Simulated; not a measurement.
C2H4AlNO2, SMILES C[O][AlH][N]=C=O.

Coordinates come from a PBE-D3(BJ)/def2-SVP optimisation. The structure was generated by enumeration; whether it is a known compound was not checked. Other conformers were not sampled.

Two levels are set side by side: PBE/def2-SVPD and CAM-B3LYP/def2-SVPD. Energy differences of separate SCF runs at the same geometry; the states with an electron removed or added have multiplicity 2 and 2. Differences are taken from unrounded values.

| quantity | PBE |
|---|---|
| vertical ionisation energy (eV) | 9.90 |
| vertical singlet–triplet gap (eV) | 5.20 |

These are the PBE values. What does CAM-B3LYP give? (An estimate is asked for; the answer gives what the named calculation found.)


```tsv
quantity	CAM-B3LYP	PBE minus CAM-B3LYP
vertical ionisation energy (eV)	10.76	-0.86
vertical singlet–triplet gap (eV)	6.13	-0.93
```
